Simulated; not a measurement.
Sg34+, 72 electrons, occupied as [Kr] 4d10 4f14 5s2 5p(1/2: 2, 3/2: 3) 5d(3/2: 4, 5/2: 1) (not the ground configuration). Method: Dirac Kohn-Sham, relativistic LDA (MacDonald-Vosko exchange, VWN5 correlation), spin-unpolarised, spherical densities, finite nucleus; Fermi nuclear charge, rms radius 5.97 fm (estimated from 0.836 A^(1/3) + 0.57 fm); computed with a radial shooting solver on a logarithmic mesh with Libxc functionals.

Normalised radial functions P(r) = r R(r) (large component), r in bohr:

```
   r/bohr * 5p1/2, o 5d3/2 (the largest magnitude, 1.65, reaches the edge; | marks zero, & curves that meet)
0.0006167                             o*
 0.000803                             o*
 0.001037                             o*
 0.001351                             o*
 0.001759                             o *
  0.00229                             o *
 0.002958                             o  *
 0.003852                             o  *
 0.005016                             o   *
 0.006531                             o    *
 0.008437                             o      *
  0.01099                             |o      *
  0.01431                             |o       *
  0.01863                             | o      *
  0.02406                             |  o    *
  0.03133                             |    &
   0.0408                             *       o
  0.05312                      *      |          o
  0.06862                 *           |           o
  0.08936                  *          |         o
   0.1164                          *  |  o
   0.1515                     o       |          *
   0.1973             o               |                 *
   0.2548                o            |        *
   0.3318                  *          |o
   0.4321  *                          |                  o
   0.5626   *                         |                         o
   0.7268               *             |                   o
   0.9464                         *   |       o
    1.232                            *| o
    1.605                             &
```

5p1/2: eigenvalue -1438.5 eV, 3 radial nodes at r = 0.0406, 0.123, 0.290 bohr, <r> = 0.491 bohr, 90 % of the charge inside 0.691 bohr. 5d3/2: eigenvalue -1124.7 eV, 2 radial nodes at r = 0.125, 0.327 bohr, <r> = 0.568 bohr, 90 % of the charge inside 0.805 bohr.

Run time: the calculation behind this took 0.19 s on one thread (processor not recorded).
